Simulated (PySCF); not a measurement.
**Computed structure and properties of La(MeCOO)3**

System: La(MeCOO)3 (singlet); start: template (C3v). Method: PySCF 2.14.0, RKS B3LYP, La lcecp-1-SVP with ECP46, O def2-SVP, C def2-SVP, H def2-SVP; non-relativistic Hamiltonian with scalar-relativistic core potentials where named; density fitting; no spin-orbit coupling.

Input of the relaxation:

```python
mol = gto.M(atom='''
La    -0.00000    -0.00000     0.00000
O      2.31160     0.00000     1.10000
O      2.31160     0.00000    -1.10000
C      2.94160     0.00000     0.00000
C      4.45160     0.00000     0.00000
H      4.81490     0.00000    -1.02770
H      4.81488     0.89000     0.51380
H      4.81489    -0.88999     0.51380
O     -1.15580     2.00190     1.10000
O     -1.15580     2.00190    -1.10000
C     -1.47080     2.54750     0.00000
C     -2.22580     3.85520     0.00000
H     -2.40745     4.16983    -1.02770
H     -3.17820     3.72481     0.51380
H     -1.63669     4.61481     0.51380
O     -1.15580    -2.00190     1.10000
O     -1.15580    -2.00190    -1.10000
C     -1.47080    -2.54750     0.00000
C     -2.22580    -3.85520     0.00000
H     -2.40745    -4.16983    -1.02770
H     -1.63668    -4.61481     0.51380
H     -3.17820    -3.72482     0.51380''',
    basis={'La': 'lcecp-1-SVP', 'O': 'def2-SVP', 'C': 'def2-SVP', 'H': 'def2-SVP'},
    ecp={'La': 'lcecp-1-SVP'},
    charge=0, spin=0)
mf = dft.RKS(mol, xc='B3LYP')
mf.grids.atom_grid = (50, 194)  # f atoms: unpruned, at least (60, 302)
mf = mf.density_fit()  # fitting sets: La AutoAux, O def2-universal-JKFIT, C def2-universal-JKFIT, H def2-universal-JKFIT
mf.conv_tol = 1e-08; mf.max_cycle = 55
mf.kernel(dm0)  # dm0: converged density of the start geometry
# quasi-Newton relaxation in Cartesian coordinates to a largest gradient under 0.00045 Eh/bohr, steps kept in the point group
```

Run from Python with OMP_NUM_THREADS=4; the lines above give its settings. Where DIIS fails, smearing, a level shift and second-order steps follow.
It took 3.5 min on 4 threads of Arm Neoverse V1 (shared host), from the converged density of the start.

Course of the relaxation:

```json
{"step": "0", "energy above end (eV)": "0.1989", "largest force component within the symmetry (eV/Å)": "0.648"}
{"step": "1", "energy above end (eV)": "0.0908", "largest force component within the symmetry (eV/Å)": "0.291"}
{"step": "2", "energy above end (eV)": "0.0253", "largest force component within the symmetry (eV/Å)": "0.191"}
{"step": "3", "energy above end (eV)": "0.0034", "largest force component within the symmetry (eV/Å)": "0.121"}
{"step": "4", "energy above end (eV)": "0.0003", "largest force component within the symmetry (eV/Å)": "0.042"}
{"step": "5", "energy above end (eV)": "0.0002", "largest force component within the symmetry (eV/Å)": "0.035"}
{"step": "6", "energy above end (eV)": "0.0001", "largest force component within the symmetry (eV/Å)": "0.028"}
{"step": "7", "energy above end (eV)": "0.0000", "largest force component within the symmetry (eV/Å)": "0.009"}
{"step": "8", "energy above end (eV)": "0.0000", "largest force component within the symmetry (eV/Å)": "0.003"}
```

Relaxed geometry (C3v):

```xyz
22

La    0.0000    0.0000   -0.0005
O     2.2176    0.0000    1.0861
O     2.2157    0.0000   -1.1186
C     2.8539    0.0000   -0.0186
C     4.3603    0.0000   -0.0072
H     4.7628    0.0000   -1.0273
H     4.7169    0.8845    0.5429
H     4.7169   -0.8845    0.5429
O    -1.1088    1.9205    1.0861
O    -1.1079    1.9189   -1.1186
C    -1.4270    2.4716   -0.0187
C    -2.1801    3.7761   -0.0072
H    -2.3814    4.1247   -1.0273
H    -3.1244    3.6427    0.5429
H    -1.5925    4.5272    0.5429
O    -1.1088   -1.9205    1.0861
O    -1.1079   -1.9189   -1.1186
C    -1.4270   -2.4716   -0.0187
C    -2.1801   -3.7761   -0.0072
H    -2.3814   -4.1247   -1.0273
H    -1.5925   -4.5272    0.5429
H    -3.1244   -3.6427    0.5429
```

```
        contact      Å
 La1–O2 (MeCOO)  2.469
 La1–O9 (MeCOO)  2.469
La1–O16 (MeCOO)  2.469
```

On the finer grid (75, 302):

| Quantity | Value |
| --- | --- |
| HOMO | -7.82 eV |
| LUMO | -0.83 eV |
| Dipole about the centre of mass | 0.26 D |
| Set of Mulliken populations of La1 outside the core potential | s 2.23, p 6.32, d 1.10, f 0.08 |
| D3(BJ) dispersion energy (not in the energies) | -0.881 eV |

```csv
atom,Mulliken (e),Löwdin (e),spin (e)
La1,1.27,0.88,0.00
O2,-0.42,-0.25,0.00
O3,-0.40,-0.24,0.00
C4,0.20,0.11,0.00
C5,0.07,-0.06,0.00
H6,0.04,0.04,0.00
H7,0.05,0.05,0.00
H8,0.05,0.05,0.00
O9,-0.42,-0.25,0.00
O10,-0.40,-0.24,0.00
C11,0.20,0.11,0.00
C12,0.07,-0.06,0.00
H13,0.04,0.04,0.00
H14,0.05,0.05,0.00
H15,0.05,0.05,0.00
O16,-0.42,-0.25,0.00
O17,-0.40,-0.24,0.00
C18,0.20,0.11,0.00
C19,0.07,-0.06,0.00
H20,0.04,0.04,0.00
H21,0.05,0.05,0.00
H22,0.05,0.05,0.00
```

The large-core potential holds the 4f shell empty.

No frequency check is given for this geometry.

Taking off one MeCOO (charge -1, singlet; the rest: singlet) in vacuum, both parts rigid, costs 8.91 eV; the small basis without counterpoise inflates it. Most of it is the attraction of opposite charges; other ways to part are cheaper, and one spin state was tried for the rest.

One start shape was tried, so this needn't be the lowest isomer.
